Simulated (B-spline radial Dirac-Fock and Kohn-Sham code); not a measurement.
## Form factor and incoherent scattering function of Np⁹⁺

System: Np⁹⁺, configuration [Xe] 4f14 5d10 5f1 6s2 6p3.

The run's input, task.json:

```json
{"items": [{
  "Z": 93,
  "q": 9,
  "cfg": [[1, 0, 2], [2, 0, 2], [2, 1, 6], [3, 0, 2], [3, 1, 6], [3, 2, 10], [4, 0, 2], [4, 1, 6], [4, 2, 10], [4, 3, 14], [5, 0, 2], [5, 1, 6], [5, 2, 10], [5, 3, 1], [6, 0, 2], [6, 1, 3]],
  "A": 237,
  "rrms": 5.7436,
  "do": ["scatter"],
  "s": [0.0, 0.05, 0.1, 0.15, 0.2, 0.25, 0.3, 0.35, 0.4, 0.45, 0.5, 0.6, 0.7, 0.8, 0.9, 1.0, 1.1, 1.2, 1.4, 1.6, 1.8, 2.0, 2.5, 3.0, 3.5, 4.0, 5.0, 6.0],
  "pz": [0, 0.1, 0.15, 0.21, 0.31, 0.46, 0.67, 0.98, 1.4, 2.1, 3.1, 4.5, 6.5, 9.5, 14.0, 20.0, 30.0, 44.0, 64.0, 93.0, 140.0],
  "hv_scatter": [1000, 5000, 8047.8, 17479.3, 50000, 100000, 500000, 1000000]
}]}
```

Run with: `python xray_run.py task.json out`

Calculated with a B-spline atomic structure program, using relativistic Hartree-Fock (Dirac-Fock) wave functions, averaged over the configuration. f₀ is the Fourier transform of the spherical electron density, S the Waller-Hartree incoherent function, and s = sin θ/λ.

```csv
s (Å⁻¹),f₀,S
0,84.000,0.000
0.05,83.445,0.542
0.1,81.844,2.035
0.15,79.374,4.158
0.2,76.281,6.558
0.25,72.825,8.981
0.3,69.239,11.302
0.35,65.697,13.484
0.4,62.309,15.537
0.45,59.131,17.483
0.5,56.176,19.350
0.6,50.898,22.917
0.7,46.348,26.303
0.8,42.400,29.500
0.9,38.960,32.485
1,35.941,35.233
1.1,33.260,37.721
1.2,30.846,39.945
1.4,26.636,43.737
1.6,23.114,46.960
1.8,20.249,49.857
2,18.011,52.528
2.5,14.512,58.397
3,12.449,63.058
3.5,10.677,66.526
4,9.013,69.111
5,6.514,72.782
6,5.215,75.332
```

f₀ starts at the number of electrons, 84, and has fallen to half at s ≈ 0.81 Å⁻¹. The sum of ⟨r²⟩ over the electrons is 30.42 bohr².
